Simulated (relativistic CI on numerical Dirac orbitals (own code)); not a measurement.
# Calculated levels, Lr XXII

Computed by Dirac-Coulomb-Breit CI, separate exchange-only KLI orbitals for each configuration, model QED, unscaled Slater integrals (own radial code, finite nucleus).

Configuration list (outside the closed core [Xe] 4f14): 5d¹⁰5f²6s², 5d¹⁰5f³6s, 5d¹⁰5f²6s6p, 5d¹⁰5f6s²6p, 5d¹⁰5f6s6p², 5d¹⁰5f²6s6d, 5d¹⁰5f6s²5g, 5d⁹5f³6s², 5d¹⁰5f6s²6d, 5d¹⁰6s²6p6d, 5d¹⁰5f³6d, 5d¹⁰6s²6p², 5d¹⁰6s6p³, 5d¹⁰6s6p²6d, 5d¹⁰6s²6d², 5d¹⁰6s6p6d², 5d¹⁰6s6d³. Double excitations out of closed p, d and f shells are left out; levels of such configurations are missing from the list, as are those of other unlisted configurations, and high levels can miss mixing partners.

The lowest level is 5d¹⁰5f²6s² ³H4, with 83 % of that term; Hund's rules for 5d¹⁰5f²6s² give ³H with J = 4, in agreement.

```tsv
No.	Configuration	Term	J	E (cm⁻¹)	%	jj configuration (%)
1	5d¹⁰5f²6s²	³H	4	0.0	83	5f5/2^2 (99)
2	5d¹⁰5f²6s²	³F	2	12837.0	77	5f5/2^2 (93)
3	5d¹⁰5f²6s²	³H	5	31025.3	100	5f5/2 5f7/2 (100)
4	5d¹⁰5f²6s²	¹G	4	38184.9	45	5f5/2 5f7/2 (99)
5	5d¹⁰5f²6s²	³F	3	38949.3	100	5f5/2 5f7/2 (100)
6	5d¹⁰5f²6s²	³P	0	49361.8	83	5f5/2^2 (91)
7	5d¹⁰5f²6s²	³H	6	52276.0	73	5f5/2 5f7/2 (65)
8	5d¹⁰5f²6s²	³P	2	59173.2	44	5f5/2 5f7/2 (90)
9	5d¹⁰5f²6s²	³P	1	68602.9	100	5f5/2 5f7/2 (100)
10	5d¹⁰5f²6s²	³F	4	72761.4	59	5f7/2^2 (100)
11	5d¹⁰5f²6s²	¹I	6	78307.3	73	5f7/2^2 (65)
12	5d¹⁰5f²6s²	³P	2	95168.2	54	5f7/2^2 (95)
13	5f³(4I°)6s	⁵I°	4	96882.3	78	5f5/2^3 6s (87)
14	5f³(4I°)6s	⁵I°	5	106803.5	60	5f5/2^3 6s (75)
15	5f³(4F°)6s	⁵F°	1	122079.1	59	5f5/2^3 6s (82)
16	5f³(4F°)6s	⁵F°	2	126316.3	39	5f5/2^3 6s (80)
17	5f³(4I°)6s	⁵I°	6	127389.6	84	5f5/2^2 5f7/2 6s (87)
18	5f³(4I°)6s	⁵I°	5	134364.1	34	5f5/2^2 5f7/2 6s (71)
19	5f³(4G°)6s	⁵G°	2	135032.2	68	5f5/2^3 6s (77)
20	5d¹⁰5f²6s²	¹S	0	138060.8	83	5f7/2^2 (91)
21	5f³(4F°)6s	⁵F°	3	139769.4	35	5f5/2^3 6s (59)
22	5f³(2G°)6s	³G°	4	142869.0	32	5f5/2^2 5f7/2 6s (87)
23	5f³(4I°)6s	⁵I°	7	142937.5	77	5f5/2^2 5f7/2 6s (54)
24	5f³(4S°)6s	⁵S°	2	144101.4	40	5f5/2^2 5f7/2 6s (91)
25	5f³(4G°)6s	⁵G°	3	145785.5	39	5f5/2^2 5f7/2 6s (89)
26	5f³(4I°)6s	³I°	5	147799.9	44	5f5/2^2 5f7/2 6s (98)
27	5f³(4F°)6s	⁵F°	4	154032.1	53	5f5/2^2 5f7/2 6s (74)
28	5f³(4I°)6s	⁵I°	8	155378.0	58	5f5/2^2 5f7/2 6s (50)
29	5f³(2K°)6s	³K°	6	155454.9	51	5f5/2^2 5f7/2 6s (93)
30	5f³(2P°)6s	³P°	1	156611.2	25	5f5/2^2 5f7/2 6s (84)
31	5d¹⁰5f6s²6p	³G	3	157546.6	72	5f5/2 6p1/2 (100)
32	5f³(4F°)6s	³F°	2	158192.8	29	5f5/2^2 5f7/2 6s (73)
33	5f³(4G°)6s	⁵G°	4	158632.4	62	5f5/2^2 5f7/2 6s (83)
34	5f³(2G°)6s	³G°	3	160528.5	62	5f5/2^2 5f7/2 6s (83)
35	5f³(4D°)6s	⁵D°	0	165085.7	63	5f5/2^2 5f7/2 6s (99)
36	5f³(2D°)6s	³D°	3	165522.1	28	5f5/2^2 5f7/2 6s (73)
37	5f³(4F°)6s	⁵F°	5	166334.0	34	5f5/2 5f7/2^2 6s (50)
38	5f³(2H°)6s	³H°	6	167716.3	38	5f5/2^2 5f7/2 6s (63)
39	5f³(2L°)6s	³L°	7	168192.9	36	5f5/2^2 5f7/2 6s (77)
40	5f³(4D°)6s	⁵D°	2	169493.2	48	5f5/2^2 5f7/2 6s (97)
41	5d¹⁰5f6s²6p	³F	2	169724.9	48	5f5/2 6p1/2 (99)
42	5f³(4D°)6s	⁵D°	1	170340.0	48	5f5/2^2 5f7/2 6s (96)
43	5f³(2K°)6s	¹K°	7	173520.4	44	5f5/2^2 5f7/2 6s (58)
44	5f³(4G°)6s	³G°	3	176308.7	52	5f5/2^2 5f7/2 6s (91)
45	5f³(4I°)6s	³I°	6	176546.9	51	5f5/2 5f7/2^2 6s (76)
46	5f³(2I°)6s	³I°	5	176611.0	46	5f5/2^2 5f7/2 6s (70)
47	5f³(2D°)6s	³D°	2	178652.7	33	5f5/2 5f7/2^2 6s (46)
48	5f³(4G°)6s	⁵G°	5	178913.6	40	5f5/2 5f7/2^2 6s (79)
49	5f³(2D°)6s	³D°	1	179055.6	52	5f5/2^2 5f7/2 6s (76)
50	5f³(2G°)6s	³G°	4	181102.2	42	5f5/2 5f7/2^2 6s (80)
51	5f³(2L°)6s	³L°	8	182107.4	40	5f5/2^2 5f7/2 6s (45)
52	5f³(2H°)6s	³H°	4	182946.6	35	5f5/2^2 5f7/2 6s (60)
53	5f³(2H°)6s	³H°	6	186677.1	62	5f5/2 5f7/2^2 6s (73)
54	5f³(2D°)6s	³D°	3	187122.0	42	5f5/2 5f7/2^2 6s (86)
55	5f³(2D°)6s	¹D°	2	189591.2	26	5f5/2 5f7/2^2 6s (47)
56	5f³(4G°)6s	³G°	4	191243.4	33	5f5/2 5f7/2^2 6s (61)
57	5f³(2H°)6s	¹H°	5	192078.8	42	5f5/2 5f7/2^2 6s (82)
58	5f³(4I°)6s	³I°	7	192528.7	51	5f5/2 5f7/2^2 6s (84)
59	5f³(4S°)6s	³S°	1	193077.4	40	5f5/2 5f7/2^2 6s (92)
60	5f³(4D°)6s	⁵D°	4	194539.8	61	5f5/2 5f7/2^2 6s (65)
61	5f³(2P°)6s	³P°	0	194542.8	63	5f5/2 5f7/2^2 6s (98)
62	5f³(4G°)6s	⁵G°	6	194878.9	43	5f5/2 5f7/2^2 6s (81)
63	5d¹⁰5f6s²6p	³D	3	196453.7	51	5f7/2 6p1/2 (100)
64	5f³(4F°)6s	³F°	3	196622.9	52	5f5/2 5f7/2^2 6s (96)
65	5f³(2H°)6s	³H°	5	199613.7	35	5f5/2 5f7/2^2 6s (51)
66	5f³(2D°)6s	³D°	2	200843.6	38	5f5/2 5f7/2^2 6s (83)
67	5d¹⁰5f6s²6p	³G	4	201242.0	43	5f7/2 6p1/2 (99)
68	5f³(2D°)6s	³D°	1	202923.9	38	5f5/2 5f7/2^2 6s (91)
69	5f³(2I°)6s	³I°	7	202927.3	86	5f5/2 5f7/2^2 6s (97)
70	5f³(2H°)6s	³H°	4	205235.9	37	5f5/2 5f7/2^2 6s (89)
```

Energies count from the lowest computed level; ° marks odd parity. Percentages are summed over parent terms; the parents shown are those of the largest component, closed shells are left out there. Filled j subshells are mostly left out of the jj labels.

The mean weight of the leading LS term, summed over parents, in these 70 levels is 53 %, and that of the leading jj configuration (from the same eigenvectors) 81 %, so jj coupling describes them better and the LS labels are nominal.

At this charge transitions that keep the count of f electrons are usually good to a few per cent. Terms inside the open d or f shell come out 10 to 20 % too wide with unscaled integrals. Levels that differ in their count of f electrons can be misplaced by several ten thousand cm⁻¹, since the correlation energy of f electrons is missing or only estimated; rates across such gaps can be off by orders of magnitude.

LS names give the leading component of a level, which can be under half, so a name can repeat, a term be missing and a line seem to break the LS rules.

The calculation behind this took 3.6 s of wall time on one thread of Arm Neoverse N1. The host was shared with other jobs.
